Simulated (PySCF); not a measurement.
A side-by-side comparison of computed properties.

First species: C₄H₅ClO₂.
SMILES with atom numbers: `[O:1]=[C:2]([OH:3])/[CH:4]=[CH:5]/[CH2:6][Cl:7]` (hydrogens: H8 on O3; H9 on C4; H10 on C5; H11, H12 on C6)

Cartesian coordinates in Å at the GFN2-xTB level; atoms count from 1:
```xyz
12
C4H5ClO2 angstrom
O      2.0541    0.2005   -1.2455
C      1.7700   -0.0364   -0.0993
O      2.6976   -0.2379    0.8486
C      0.4049   -0.1481    0.4452
C     -0.6618    0.0314   -0.3295
C     -2.0633   -0.0530    0.1442
Cl    -2.8237    1.5699   -0.0147
H      3.5874   -0.1593    0.4705
H      0.3360   -0.3872    1.4955
H     -0.5155    0.2841   -1.3718
H     -2.6556   -0.7278   -0.4747
H     -2.1289   -0.3371    1.1937
```

Second species: C6H8FNSi.
Atom-mapped SMILES: `[N:1]#[C:2][C@H:3]1[CH2:4][CH2:5][SiH2:6]/[C:7]1=[CH:8]/[F:9]` (hydrogens: H10 on C3; H11, H12 on C4; H13, H14 on C5; H15, H16 on Si6; H17 on C8)

Cartesian coordinates in Å at the GFN2-xTB level; atoms count from 1:
```
atom  x, y, z in Å
N1    -0.900   -0.343    2.845
C2    -0.335   -0.561    1.875
C3     0.363   -0.810    0.635
C4    -0.618   -1.340   -0.423
C5    -1.514   -0.184   -0.878
Si6   -0.353    1.323   -1.005
C7     0.907    0.513    0.143
C8     2.090    0.979    0.497
F9     2.928    0.310    1.314
H10    1.167   -1.527    0.839
H11   -1.206   -2.168   -0.021
H12   -0.038   -1.713   -1.269
H13   -2.027   -0.444   -1.802
H14   -2.284   -0.005   -0.126
H15   -0.910    2.558   -0.461
H16    0.211    1.507   -2.344
H17    2.514    1.917    0.171
```

Levels: PBE0/pcSseg-1 for HOMO energy, LUMO energy and HOMO–LUMO gap. Geometries: GFN2-xTB. Each structure is a single optimised conformer of the isolated species, non-relativistic unless stated; the electronic structure was computed with PySCF and density fitting.

Dipoles, sizes and rotational constants follow the conformer. The torsions of the flexible species, by atom-mapped SMILES:
- `[O:1]=[C:2]([OH:3])/[CH:4]=[CH:5]/[CH2:6][Cl:7]`: O1–C2–C4–C5 -1°, C4–C5–C6–Cl7 115°, H–O3–C2–O1 0°

The conformers of `N#C[C@H]1CC[SiH2]/C1=C/F` aren't listed.

Values for the first species:

```
HOMO energy   : -8.32 eV
LUMO energy   : -1.83 eV
HOMO–LUMO gap : 6.49 eV
```

(1) Estimate the same properties for the second species, and the change in each.

## Answers

(1) 
```
     property     first    second  second less first
  HOMO energy  -8.32 eV  -7.90 eV           +0.42 eV
  LUMO energy  -1.83 eV  -0.75 eV           +1.08 eV
HOMO–LUMO gap   6.49 eV   7.15 eV           +0.66 eV
```

Cost: of two timed runs behind this (PBE0/pcSseg-1 NMR shielding; inputs of 12 to 17 atoms), the shorter needed 25 s of wall time and the longer 53 s, on one thread of Arm Neoverse N1 (where recorded). Some hosts were shared with other jobs, which can slow a run.
